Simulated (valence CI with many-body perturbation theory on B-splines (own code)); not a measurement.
Results of a calculation; reference values are marked as such.
# Energy levels of Rg XLVII

Method: valence CI with perturbative core correlation (CI+MBPT): five valence electrons over a frozen Dirac-Fock core [Kr] 4d10 4f14, radial functions for each j: 9 s, 9 p, 8 d, 6 f, 3 g, 1 h, with the one-electron correlation potential Σ1, the two-electron term Σ2, the three-electron term Σ3, Breit, model QED; selected CI, second order for the rest, scaled by the run's own slope (own B-spline code, finite nucleus).

The last digits are not significant, and no measured levels were compared; by estimate large intervals hold to a few tenths of a per cent, small ones and those within an open d or f shell to about a per cent. The list stops below the first excitations out of the core. The start configuration was taken from a lighter ion of the sequence.

Levels 1 to 7 of 7, with energies above the lowest level, (5s^2 5p1/2^2 5p3/2) J=3/2. "Leading %" is the weight of the configuration and term that name the level; weights of strongly mixed levels are sums over their largest components and can fall short, so below about 35 % the name and the second component can differ from the true leading terms, or belong to a minority configuration. In the jj column 3d3/2^4 stands for four electrons in 3d with j = 3/2.

```json
{"No.": "1", "Configuration": "5s²5p³", "Term": "²P°", "J": "3/2", "E (eV)": "0.00", "Leading %": "49", "Leading jj": "5s^2 5p1/2^2 5p3/2 (100 %)", "Second component": "27 % 5s²5p³ ²D°", "g": "1.338"}
{"No.": "2", "Configuration": "5s²5p²5d", "Term": "²D", "J": "3/2", "E (eV)": "166.45", "Leading %": "43", "Leading jj": "5s^2 5p1/2^2 5d3/2 (100 %)", "Second component": "33 % 5s²5p²5d ⁴F", "g": "0.789"}
{"No.": "3", "Configuration": "5s²5p²5d", "Term": "²D", "J": "5/2", "E (eV)": "214.97", "Leading %": "36", "Leading jj": "5s^2 5p1/2^2 5d5/2 (99 %)", "Second component": "19 % 5s²5p²5d ⁴D", "g": "1.199"}
{"No.": "4", "Configuration": "5s²5p³", "Term": "⁴S°", "J": "3/2", "E (eV)": "246.73", "Leading %": "55", "Leading jj": "5s^2 5p1/2 5p3/2^2 (100 %)", "Second component": "44 % 5s²5p³ ²D°", "g": "1.463"}
{"No.": "5", "Configuration": "5s²5p³", "Term": "²D°", "J": "5/2", "E (eV)": "251.02", "Leading %": "100", "Leading jj": "5s^2 5p1/2 5p3/2^2 (100 %)", "Second component": "", "g": "1.195"}
{"No.": "6", "Configuration": "5s²5p³", "Term": "²P°", "J": "1/2", "E (eV)": "257.09", "Leading %": "100", "Leading jj": "5s^2 5p1/2 5p3/2^2 (100 %)", "Second component": "", "g": "0.658"}
{"No.": "7", "Configuration": "5s5p⁴", "Term": "⁴P", "J": "5/2", "E (eV)": "357.35", "Leading %": "67", "Leading jj": "5s 5p1/2^2 5p3/2^2 (98 %)", "Second component": "30 % 5s5p⁴ ²D", "g": "1.468"}
```

The ionisation energy to 5s²5p² ³P0 of the next ion comes out as 1912.3 eV. All 7 levels together are meant to be complete up to 365.20 eV.

The calculation behind this took 68 s on one thread of Intel Xeon 6975P-C (Granite Rapids). The host was shared with other jobs, which can slow a run.
